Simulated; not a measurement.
One change: `C[N](C)[Cd][SH]` becomes `C[N](C)[Au]`.

PBE0-D4/def2-TZVP geometries, multiplicity 1. Each molecule was computed in one conformer, which needn't be the lowest.

Elements past krypton have def2 core potentials.

```csv
property,`C[N](C)[Cd][SH]`
HOMO energy (ωB97M-V/def2-TZVPP) / eV,-8.06
LUMO energy (B3LYP/def2-TZVPP) / eV,-1.25
HOMO–LUMO gap (PBE/def2-TZVPP) / eV,2.81
size of the dipole moment (B3LYP/def2-TZVPP) / D,1.25
LUMO energy (PBE0/def2-TZVPP) / eV,-0.96
HOMO–LUMO gap (PBE0/def2-TZVPP) / eV,4.83
```

Question: What does the change do to each property? (Best estimate.)

Answer: The calculation gave: 
```tsv
property	`C[N](C)[Au]`	shift
HOMO energy (ωB97M-V/def2-TZVPP) / eV	-8.02	0.04
LUMO energy (B3LYP/def2-TZVPP) / eV	-2.86	-1.61
HOMO–LUMO gap (PBE/def2-TZVPP) / eV	1.54	-1.27
size of the dipole moment (B3LYP/def2-TZVPP) / D	0.77	-0.48
LUMO energy (PBE0/def2-TZVPP) / eV	-2.55	-1.59
HOMO–LUMO gap (PBE0/def2-TZVPP) / eV	3.44	-1.39
```

With PBE0 the HOMO falls by 0.20 eV and the LUMO falls by 1.59 eV, so the gap narrows by about 1.39 eV. PBE moves the HOMO by -0.34 eV and ωB97M-V by 0.04 eV. Dipoles are sizes alone; their direction can turn.

B3LYP here is the variant with VWN-RPA as its local correlation; programs differ in this.

Positive LUMOs are unbound, so they and the gaps depend on the basis.

Wall-clock times of runs on species here (10 to 12 atoms): PBE0-D4/def2-TZVPP single point (2 runs), 2.6 to 3.3 s each on 2 to 4 threads, plus one NVIDIA H100 GPU for one of the runs; PBE0-D4/def2-TZVP vibrational analysis, 1.8 min on 4 threads. They ran on AMD EPYC 7R13 or Arm Neoverse V1. The hosts and some GPUs were shared, so the times are rough. The program was a development build.
